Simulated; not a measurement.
Isoelectronic series with 82 electrons, each ion in its NIST ground configuration. Calculated with a radial shooting solver on a logarithmic mesh with Libxc functionals: scalar-relativistic Kohn-Sham, r2SCAN, spin-polarised, spherical densities, finite nucleus; open shells are filled with parallel spins first (spin-orbit coupling, left out, can overturn this in heavy ions); meta-GGA in the generalised Kohn-Sham scheme; Fermi nuclear charge, rms radius of each element as measured or else 0.836 A^(1/3) + 0.57 fm. Total energies (hartree) and orbital eigenvalues (hartree):

| ion | configuration | E (hartree) | 6s down | 6s up |
|---|---|---|---|---|
| Pb | [Hg] 6p2 | -20878.5346 | -0.42140 | -0.47536 |
| Bi+ | [Hg] 6p2 | -21526.5484 | -0.78819 | -0.85550 |
| Po2+ | [Hg] 6p2 | -22187.1410 | -1.21976 | -1.29733 |
| At3+ | [Hg] 6p2 | -22860.6027 | -1.70471 | -1.79105 |
| Rn4+ | [Hg] 6p2 | -23546.5021 | -2.23777 | -2.33197 |
| Fr5+ | [Hg] 6p2 | -24245.7302 | -2.81603 | -2.91750 |
| Ra6+ | [Hg] 6p2 | -24958.0284 | -3.43750 | -3.54581 |
| Ac7+ | [Hg] 6p2 | -25683.8588 | -4.10095 | -4.21573 |
| Th8+ | [Hg] 6p2 | -26422.5735 | -4.80525 | -4.92625 |
| Pa9+ | [Hg] 6p2 | -27175.6298 | -5.55007 | -5.67704 |
| U10+ | [Hg] 6p2 | -27941.4911 | -6.33450 | -6.46725 |
| Np11+ | [Hg] 6p2 | -28722.5142 | -7.15882 | -7.29716 |
| Pu12+ | [Hg] 6p2 | -29516.4281 | -8.02214 | -8.16591 |
| Am13+ | [Hg] 6p2 | -30325.4007 | -8.92492 | -9.07397 |
| Cm14+ | [Hg] 5f1 6p1 | -31149.8852 | -9.76991 | -9.88852 |
| Bk15+ | [Hg] 5f2 | -31989.0603 | -10.64167 | -10.71734 |
| Cf16+ | [Hg] 5f2 | -32842.8442 | -11.65233 | -11.72865 |
| Es17+ | [Hg] 5f2 | -33712.1125 | -12.70286 | -12.77985 |

Cost: 18 timed runs behind this took 0.33 to 0.36 s of wall time each (median 0.35 s), on one thread (processor not recorded).
